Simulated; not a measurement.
Reactions of BH$_{4}$OSb, SMILES `O[BH][SbH2]`.

Computed with an electronic-structure code on PBE0-D4/def2-TZVP structures; ΔE is electronic, products minus reactants. CBS: MP2 limit from def2 TZ/QZ plus the TZ coupled-cluster correction, frozen cores. This one scheme is used for every species. Functionals use def2-TZVPP. Elements past krypton have def2 core potentials. For Ga, Sb outer-core shells are correlated without core-valence functions, which leaves a few kJ/mol of doubt a bond. Scalar relativity is left out up to krypton. Each species was taken in one conformer, which may not be the lowest. Close contacts that the SMILES don't draw, and that count in the energies: Ga···O 2.21 Å in `OB[NH][GaH2]`.

```csv
reaction,r2SCAN-D4 (kJ/mol),B2PLYP (kJ/mol),MP2/CBS(def2) (kJ/mol),CCSD(T)/CBS(def2) (kJ/mol)
`O[BH][SbH2]` + `CS[SiH3]` → `CS[SiH2]BO` + stibine,24,28,38,30
`O[BH][SbH2]` + `CC(=N)O` → `C/C(O)=[N]\[SbH2]` + `BO`,27,22,18,23
`O[BH][SbH2]` + `CCN` → `C[CH](N)[SbH2]` + `BO`,36,35,27,32
`O[BH][SbH2]` + `NCS` → `OBNCS` + stibine,-127,-124,-116,-117
`O[BH][SbH2]` + `NC=O` → `O=C[NH][SbH2]` + `BO`,10,4,3,4
`O[BH][SbH2]` + `[SiH3]N[SiH3]` → `OBN([SiH3])[SiH3]` + stibine,-114,-111,-107,-109
`O[BH][SbH2]` + `[NH2][GaH2]` → `OB[NH][GaH2]` + stibine,-102,-99,-93,-95
`O[BH][SbH2]` + `OCF` → `OBOCF` + stibine,-132,-135,-122,-126
`O[BH][SbH2]` + `C=NCO` → `C=NC[O][SbH2]` + `BO`,3,0,0,1
```

Largest T1 diagnostic: 0.017, for `O=C[NH][SbH2]`.

Wall-clock times of runs on species here (4 to 13 atoms): PBE0-D4/def2-TZVPP single point (21 runs), 0.3 to 4.4 s each on 2 to 4 threads; CCSD(T)/def2-TZVPP single point (21 runs), 1.8 s to 4.4 min each on 2 to 4 threads, plus one NVIDIA H100 GPU for one of the runs. They ran on various AMD EPYC, Arm Neoverse and Intel Xeon processors (where recorded). Some hosts and some GPUs were shared with other jobs. The program was a development build.
